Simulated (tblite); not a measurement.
C9H9 (doublet state).
Numbering: `[CH2:1]=[CH:2][CH2:3][c:4]1[c:5][cH:6][cH:7][cH:8][cH:9]1` (hydrogens: H10, H11 on C1; H12 on C2; H13, H14 on C3; H15 on C6; H16 on C7; H17 on C8; H18 on C9)

Structure optimised with GFN2-xTB, isolated species. This method treats the open shell by occupation alone, without spin polarisation.

Problem. Give the optimised bond lengths and angles.

Solution. 
```
          bond  length (pm)     order
         C1=C2        131.9    double
         C2–C3        149.9    single
         C3–C4        150.7    single
         C4–C5        136.7  aromatic
         C5–C6        136.2  aromatic
         C6–C7        139.4  aromatic
         C7–C8        138.4  aromatic
         C8–C9        138.2  aromatic
         C4–C9        139.8  aromatic
        C1–H10        107.8    single
        C1–H11        107.7    single
        C2–H12        108.2    single
C3–H13, C3–H14        109.2    single
        C6–H15        108.0    single
        C7–H16        108.0    single
        C8–H17        108.1    single
        C9–H18        108.1    single
```

Bonds in one row agree within 1 pm and their mean is given. Orders are formal, as drawn. A selection of angles:
```
     angle  degrees
 C2–C1–H10    121.8
 C2–C1–H11    122.0
H10–C1–H11    116.2
  C1–C2–C3    124.5
 C1–C2–H12    120.6
 C3–C2–H12    115.0
  C2–C3–C4    109.7
 C2–C3–H13    109.3
 C4–C3–H13    108.9
H13–C3–H14    108.9
  C3–C4–C5    123.3
  C3–C4–C9    120.6
  C5–C4–C9    116.0
  C4–C5–C6    125.7
  C5–C6–C7    117.4
 C5–C6–H15    122.0
 C7–C6–H15    120.6
  C6–C7–C8    119.5
 C6–C7–H16    119.7
 C8–C7–H16    120.8
  C7–C8–C9    120.9
 C7–C8–H17    119.6
 C9–C8–H17    119.5
 C8–C9–H18    120.7
  C4–C9–C8    120.5
 C4–C9–H18    118.7
```

Dihedral angles: C1–C2–C3–C4 -121° (anticlinal); C2–C3–C4–C5 -103° (anticlinal). The mirror-image conformer, all signs reversed, is as good.

C5 (carbon bonded to 2 C) is bent (angle 125.7°). C6 (carbon bonded to 2 C and H) is planar (angles 122.0°, 120.6° and 117.4°, sum 360.0°, 0.00 Å off the plane of its three neighbours). C7 (carbon bonded to 2 C and H) is planar (angles 120.8°, 119.7° and 119.5°, sum 360.0°, 0.00 Å off the plane of its three neighbours). The 6-membered ring C4–C5–C6–C7–C8–C9 has internal angles of 116.0° to 125.7°; it is planar, 0.00 Å rms from its mean plane, widest ring torsion 0°. C2 (carbon bonded to 2 C and H) is planar (angles 124.5°, 120.6° and 115.0°, sum 360.0°, 0.01 Å off the plane of its three neighbours). C1 (carbon bonded to C and 2 H) is planar (angles 122.0°, 121.8° and 116.2°, sum 360.0°, 0.00 Å off the plane of its three neighbours). C8 (carbon bonded to 2 C and H) is planar (angles 120.9°, 119.6° and 119.5°, sum 360.0°, 0.00 Å off the plane of its three neighbours).

Point group: C1 (no symmetry element, even within 0.4 Å). Its lowest GFN2-xTB frequency is 12 cm⁻¹, too small to tell a flat minimum from a shallow saddle.

All values are computed, not measured.

Wall time of the runs with 18 atoms in the input: GFN2-xTB geometry optimisation, 0.3 s; GFN2-xTB harmonic vibrations run, 0.6 s. They ran on one thread of Arm Neoverse V1. Each time covers all that its run computed. The hosts were shared with other jobs, which can slow a run.
